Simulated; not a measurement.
`CO[SiH2]Br` + `O[SiH3]` → `CO[SiH2]O[SiH3]` + HBr at 298.15 K and 1 bar (ligand exchange at the Si–Br bond).

Program: an electronic-structure code. Geometries: PBE0-D4/def2-TZVP. ΔE: electronic, gas phase. CCSD(T)/CBS adds triple-zeta CCSD(T) − MP2 to the extrapolated MP2 energy (def2 sets, frozen cores). For Br outer-core shells are correlated without core-valence functions, which leaves a few kJ/mol of doubt a bond. Scalar relativity is left out up to krypton. Each species was taken in one conformer, which may not be the lowest.

```
          species  CCSD(T)/CBS energy (Eh)  H − E (kJ/mol)  S (J/(mol·K))
     `CO[SiH2]Br`              -2978.70869           179.2          341.5
        `O[SiH3]`               -366.69042           113.5          257.8
`CO[SiH2]O[SiH3]`               -771.48835           261.9          397.5
              HBr              -2573.91920            24.6          198.6
```

H − E and S are ideal-gas, rigid-rotor, harmonic terms from PBE0-D4/def2-TZVP, for one conformer and one mirror image of each species. 1 Eh = 2625.50 kJ/mol, R = 8.31446 J/(mol·K).

Problem. By hand: ΔE, ΔH, ΔS and ΔG.

Solution. ΔE = (-771.48835) + (-2573.91920) − (-2978.70869) − (-366.69042) = -0.00844 Eh = -22.2 kJ/mol. Δ(H − E) = 261.9 + 24.6 − 179.2 − 113.5 = -6.2, so ΔH = -28.4 kJ/mol. ΔS = 397.5 + 198.6 − 341.5 − 257.8 = -3.2 J/(mol·K). ΔG = -28.4 − 298.15 × (-3.2)/1000 = -27.4 kJ/mol.

Problem. By hand: the equilibrium constant, and the temperature at which ΔG would vanish if ΔH and ΔS stayed fixed.

Solution. log₁₀ K = −ΔG/(RT ln 10) = 4.8. ΔG = 0 at ΔH/ΔS = 8875 K, far beyond where these terms or the molecules hold.

The number of gas molecules stays the same, so ΔS is small and ΔH decides. A doubt of 5 kJ/mol in ΔE shifts log₁₀ K by 0.9 here. Other conformers and mirror images would add mixing entropy, several J/(mol·K) or more a flexible species. Modes under 60 cm⁻¹, often nearly free rotors, make the harmonic entropy too high. These are equilibria of isolated gas molecules and say nothing of rates. Largest T1 diagnostic: 0.011 (customary marks: 0.02 for closed shells, 0.045 for open ones).

Wall times of runs on species here (2 to 13 atoms): PBE0-D4/def2-TZVP relaxation (4 runs), 2.5 s to 2.4 min each; PBE0-D4/def2-TZVP vibrational analysis (4 runs), 3.5 s to 3.3 min each. They ran on 2 to 4 threads of various AMD EPYC, Arm Neoverse and Intel Xeon processors (where recorded). Some hosts were shared with other jobs. The program was a development build.
